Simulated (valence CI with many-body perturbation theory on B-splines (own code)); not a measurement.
## Questions on Pa⁷⁷⁺

Level of theory: configuration interaction combined with many-body perturbation theory (CI+MBPT): four valence electrons over a frozen Dirac-Fock core [Ne], radial functions for each j: 9 s, 9 p, 8 d, 6 f, 3 g, 1 h, with the one-electron correlation potential Σ1, the two-electron term Σ2, the three-electron term Σ3, Breit, model QED; selected CI, second order for the rest, scaled by the run's own slope (own B-spline code, finite nucleus).

The last digits are not significant, and no measured levels were compared; by estimate large intervals hold to a few tenths of a per cent, small ones and those within an open d or f shell to about a per cent.

Levels are named by their leading jj configuration (3d3/2^4 stands for four electrons in 3d with j = 3/2), which in mixed levels can hold well under half, so a name can repeat and another be missing.

Rates and lifetimes use the calculated energies. Strong lines usually hold to 10 to 20 %, long lifetimes can be off by a factor of two.

(1) What is the ground level?

(2) What is the ionisation energy?

(3) What are the static dipole polarisabilities of the lowest levels?

(4) How well does LS coupling describe the low levels?

(5) Where does the other parity begin?

Results:

(1) (3s^2 3p1/2^2) J=0, composition 68 % 3s2 3p2 3P + 32 % 3s2 3p2 1S.

(2) 11099 eV; NIST lists 11100 ± 120 eV (theoretical).

(3) (3s^2 3p1/2^2) J=0 0.000649 bohr³, of which the core gives 1.69e-05.

(4) Among the lowest 20 levels the leading LS term, summed over configurations, holds 58 % on average. For single configurations the figures are 54 % in LS and 92 % in jj coupling. Terms mix most in the J = 2 level at 1756.6 eV, where the leading one holds 26 %.

(5) At (3s 3p1/2^2 3p3/2) J=2, 1214.2 eV.

Timing: the calculation behind this took 30 s of wall time on one thread of Arm Neoverse V1. The host was shared with other jobs, which can slow a run.
